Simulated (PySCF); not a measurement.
## Finite-field polarisability of Pb(2+) (lead, charge +2)

[Xe] 4f14 5d10 6s2, closed-shell 1S. All numbers are calculated (PySCF 2.14, scalar relativity through the core potential, in aug-cc-pVTZ-PP with one added diffuse shell each of d, f type with ECP60MDF (6s5p5d3f, 67 functions)). Frozen: 5s2 5p6 5d10. Energy changes in a uniform field (μhartree):

```tsv
axis	F (au)	HF	MP2	CCSD	CCSD(T)
x	0.0036	-100.829	-99.071	-98.081	-98.081
x	0.0072	-403.351	-396.321	-392.363	-392.363
```

Task: Derive α along x at CCSD(T) from the two fields.

Result: With ΔE = −αF²/2 − γF⁴/24, α = −(16 ΔE(F) − ΔE(2F))/(6F²) = 15.14 bohr³.

Task: And the mean polarisability at each level?

Result: HF 15.56, MP2 15.29, CCSD 15.14, CCSD(T) 15.14 bohr³.
